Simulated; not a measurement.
Results of a calculation; reference values are marked as such.
Bh2+, 105 electrons, occupied as [Rn] 5f14 6d4 7s1 (the NIST ground configuration). Level of theory: Dirac Kohn-Sham, LDA (Slater exchange, Perdew-Wang correlation), spin-unpolarised, spherical densities, point nucleus; open shells fill j = l - 1/2 first (a radial shooting solver on a logarithmic mesh with Libxc functionals).

Normalised radial functions P(r) = r R(r) (large component), r in bohr:

r           6p3/2    7s1/2    6d5/2
0.002221   0.0096   0.0622   0.0001
0.003532   0.0211   0.0657   0.0003
0.005618   0.0440   0.0564   0.0012
0.008935   0.0853   0.0253   0.0042
0.01421    0.1460  -0.0305   0.0135
0.0226     0.1982  -0.0863   0.0385
0.03594    0.1570  -0.0736   0.0923
0.05717   -0.0624   0.0520   0.1626
0.09092   -0.2712   0.1257   0.1493
0.1458     0.0194  -0.0832  -0.0754
0.2318     0.3701  -0.1258  -0.2360
0.3687    -0.2556   0.2307   0.1172
0.5864    -0.3806  -0.0570   0.3374
0.9326     0.7177  -0.3546  -0.2448
1.483      0.9228   0.3113  -0.7588
2.359      0.3299   0.7417  -0.6310
3.752      0.0348   0.3832  -0.2370
5.967      0.0006   0.0526  -0.0305

6p3/2: eigenvalue -55.825 eV, 4 radial nodes at r = 0.0515, 0.143, 0.321, 0.698 bohr, <r> = 1.40 bohr, 90 % of the charge inside 2.01 bohr. 7s1/2: eigenvalue -22.884 eV, 6 radial nodes at r = 0.0113, 0.0487, 0.126, 0.274, 0.561, 1.24 bohr, <r> = 2.58 bohr, 90 % of the charge inside 3.68 bohr. 6d5/2 (empty): eigenvalue -20.571 eV, 3 radial nodes at r = 0.129, 0.331, 0.800 bohr, <r> = 2.04 bohr, 90 % of the charge inside 3.08 bohr.

Run time: the run behind this took 0.22 s of wall time on one thread (processor not recorded).
